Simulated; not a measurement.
Program: an electronic-structure code.

The input (input.yaml):

```yaml
crystal:
  periodic: [false, false, false]
  atoms:
    - { symbol: Al, position_ang: [0.005889, -0.292499, 0.262461] }
    - { symbol: "N", position_ang: [0.06161, -0.138031, 2.115427] }
    - { symbol: H, position_ang: [-0.806959, 0.105205, 2.605172] }
    - { symbol: H, position_ang: [0.824309, 0.378836, 2.567214] }
    - { symbol: Cl, position_ang: [1.53684, 0.668907, -0.866627] }
    - { symbol: O, position_ang: [-1.573106, -0.53522, -0.3995] }
    - { symbol: H, position_ang: [-1.890531, -0.05177, -1.176175] }
    - { symbol: O, position_ang: [0.524744, -2.155045, 0.667134] }
    - { symbol: H, position_ang: [-0.20281, -2.77658, 0.465075] }
    - { symbol: H, position_ang: [0.381815, -1.793703, 1.632618] }
basis:
  gaussian: { orbitals: def2-SVP }
hamiltonian:
  xc: pbe
  dispersion: d4
neb:
  order_check: false
  images: 5
  f_tol: 0.2
  max_iterations: 8
  final_atoms:
    - { symbol: Al, position: [-0.04469112, -0.72825496, 0.15786171] }
    - { symbol: "N", position: [0.03445276, -0.23806784, 2.10890411] }
    - { symbol: H, position: [-0.84930361, 0.2279866, 2.36004183] }
    - { symbol: H, position: [0.81843161, 0.39171275, 2.32628361] }
    - { symbol: Cl, position: [1.60511548, 0.37099329, -0.6935959] }
    - { symbol: O, position: [-1.63144122, -0.06162759, -0.08389004] }
    - { symbol: H, position: [-2.0545983, -0.06171749, -0.95510786] }
    - { symbol: O, position: [0.19531359, -2.44101434, 0.33207354] }
    - { symbol: H, position: [0.65478942, -2.95378452, -0.34945215] }
    - { symbol: H, position: [0.13373241, -1.09612591, 2.66968013] }
  initial_path: idpp
```

Run as:

```bash
$ dft run input.yaml --threads 2 --pin off --max-ram 3072MiB --backend cpu --events-out ev --progress --plain --runs-dir out
```

Task: Does this input run?

Result: The input was rejected before any iteration.

```
Error: 10 input errors — fix all and re-run
  1. invalid value for `neb.final_atoms`: atom 0 takes position alone, and under basis.gaussian position_ang alone
  2. invalid value for `neb.final_atoms`: atom 1 takes position alone, and under basis.gaussian position_ang alone
  3. invalid value for `neb.final_atoms`: atom 2 takes position alone, and under basis.gaussian position_ang alone
  4. invalid value for `neb.final_atoms`: atom 3 takes position alone, and under basis.gaussian position_ang alone
  5. invalid value for `neb.final_atoms`: atom 4 takes position alone, and under basis.gaussian position_ang alone
  6. invalid value for `neb.final_atoms`: atom 5 takes position alone, and under basis.gaussian position_ang alone
  7. invalid value for `neb.final_atoms`: atom 6 takes position alone, and under basis.gaussian position_ang alone
  8. invalid value for `neb.final_atoms`: atom 7 takes position alone, and under basis.gaussian position_ang alone
  9. invalid value for `neb.final_atoms`: atom 8 takes position alone, and under basis.gaussian position_ang alone
 10. invalid value for `neb.final_atoms`: atom 9 takes position alone, and under basis.gaussian position_ang alone
```

The PBE-D4/def2-SVP path search behind this (10 atoms in its input) lasted 0.03 s of wall time on 2 threads of Arm Neoverse V1. The host was shared, so the time is rough. The program was a development build.
